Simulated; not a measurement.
Saddle point of C₅H₁₂BN, closed shell (C₃H₉B ([CH3][B]([CH3])[CH3]) + C₂H₃N (CC#N) → C₅H₁₂BN ([CH3][B]([CH3])[N][C]([CH3])[CH3]); bonds formed: B1–N5, C2–C6; bonds broken: B1–C2), PBE0-D4/def2-TZVP structure:

```csv
atom,x (Å),y (Å),z (Å)
B1,-0.2790,0.5063,0.5340
C2,-0.4298,-1.1058,-0.3151
C3,-1.5928,1.3103,0.1246
C4,-0.0071,0.1406,2.0611
N5,1.0223,1.2170,-0.1015
C6,1.0328,0.1926,-0.7286
C7,1.7677,-0.5394,-1.7734
H8,0.2679,-1.9128,-0.0916
H9,-1.3154,-1.2765,0.3006
H10,-0.7562,-1.1567,-1.3538
H11,-1.7125,1.4236,-0.9576
H12,-1.5555,2.3183,0.5498
H13,-2.4992,0.8286,0.5067
H14,0.8804,-0.4838,2.2060
H15,0.1497,1.0581,2.6372
H16,-0.8560,-0.3857,2.5105
H17,1.1346,-0.7270,-2.6411
H18,2.1368,-1.4946,-1.3998
H19,2.6114,0.0868,-2.0679
```

Energies are electronic, without zero-point energy. Barriers and step energies count from the start structure reached by relaxing down the imaginary mode; all methods use the PBE0-D4 structures, on which another method's saddle can fall below an end. Program: an electronic-structure code. Basis: def2-TZVPP, with def2-QZVPP for the basis limit. Cores are frozen in the correlated methods. B3LYP uses VWN-RPA correlation. Extrapolation: Hartree–Fock as exp(−7.88 √X), correlation as X^−2.97.

```
      method  barrier (eV)  step energy (eV)
       SPW92         0.523            -1.846
      PBE-D4         1.001            -1.359
     BLYP-D4         1.365            -1.156
   r2SCAN-D4         1.120            -1.284
      B97M-V             ?            -1.171
     PBE0-D4         1.102            -1.368
    B3LYP-D4         1.439            -1.188
  r2SCAN0-D4         1.180            -1.311
    BHLYP-D4             ?            -1.179
CAM-B3LYP-D4         1.469            -1.220
     wB97X-V         1.341            -1.151
     wB97M-V         1.301            -1.113
      B2PLYP         1.477            -1.076
    PBE-QIDH         1.176            -1.255
  RPA on PBE         1.326            -0.938
          HF         2.289            -0.816
         MP2             ?            -0.998
        CCSD         1.518            -0.988
     CCSD(T)         1.342            -1.021
```

(1) Fill in the withheld barriers. (To be estimated.)

The T1 diagnostic stays at or below 0.013.

Results:

(1) The calculation gives: MP2 1.220; B97M-V 1.317; BHLYP-D4 1.604 eV. Each is the energy of the saddle less that of the start structure, by the same method.

For comparison, the barrier by CCSD(T) at an estimated basis limit (MP2 extrapolated from triple and quadruple zeta, plus CCSD(T) − MP2 in triple zeta) is 1.327 eV.

Labels in which every atom is bracketed show which atoms are joined, not bond orders.

For scale, one of the runs: CCSD(T)/def2-TZVPP, 385 basis functions, launched by `dft run in.yaml --threads 4 --pin off --events-out ev --progress --plain --max-ram 46080MiB --backend cuda --devices 0, --max-vram 37GiB`. The run took 21 s on 4 CPU threads of an AMD EPYC 7R13 and a share of one NVIDIA H100 (shared host), with 1.6 GiB of host memory at its peak.
